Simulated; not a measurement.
Reactions of `CO[SiH](N)O[SiH3]`.

Computed with an electronic-structure code on PBE0-D4/def2-TZVP structures; ΔE is electronic, products minus reactants. CBS: MP2 limit from def2 TZ/QZ plus the TZ coupled-cluster correction, frozen cores. This one scheme is used for every species. DFT in def2-TZVPP. For Ge, Mg outer-core shells are correlated without core-valence functions, which leaves a few kJ/mol of doubt a bond. Scalar relativity is left out up to krypton. Each species was taken in one conformer, which may not be the lowest.

```tsv
reaction	ωB97X-V (kcal/mol)	CCSD(T)/CBS(def2) (kcal/mol)
`CO[SiH](N)O[SiH3]` + HCl → `N[SiH](Cl)O[SiH3]` + CH₃OH	1.3	1.5
`CO[SiH](N)O[SiH3]` → `C[SiH](O)N[SiH2]O`	-10.1	-11.6
`CO[SiH](N)O[SiH3]` + CH₄ → `C[SiH](N)O[SiH3]` + CH₃OH	28.2	28.4
`CO[SiH](N)O[SiH3]` + H₂ → `CO[SiH2]O[SiH3]` + NH₃	12.4	12.8
`CO[SiH](N)O[SiH3]` + `[AlH3]` → `N[SiH2]O[SiH3]` + `C[O][AlH2]`	-4.7	-4.9
`CO[SiH](N)O[SiH3]` + H–F → `CO[SiH](F)O[SiH3]` + NH₃	-22.3	-21.6
`CO[SiH](N)O[SiH3]` + `CBN` → `N[SiH](N)O[SiH3]` + `CBOC`	8.2	8.0
`CO[SiH](N)O[SiH3]` + `O[SiH](O)[SiH3]` → `O[SiH]([SiH3])O[SiH3]` + `CO[SiH](N)O`	1.3	1.2
`CO[SiH](N)O[SiH3]` + `[OH][Mg][N]([SiH3])[SiH3]` → `[SiH3][O][Mg][N]([SiH3])[SiH3]` + `CO[SiH](N)O`	-3.2	-4.4
`CO[SiH](N)O[SiH3]` + `C=[CH][GeH2][OH]` → `C=C[SiH](N)OC` + `[OH][GeH2][O][SiH3]`	14.1	15.2
```

Largest T1 diagnostic: 0.013, for `O[SiH]([SiH3])O[SiH3]`.

Wall times of runs on species here: PBE0-D4/def2-TZVP vibrational analysis (18 runs), 0.15 s to 3.3 min each. They ran on 2 to 4 threads of various AMD EPYC, Arm Neoverse and Intel Xeon processors (where recorded), plus one NVIDIA H100 GPU for 4 of the runs. Some shared hosts and GPUs; development build.
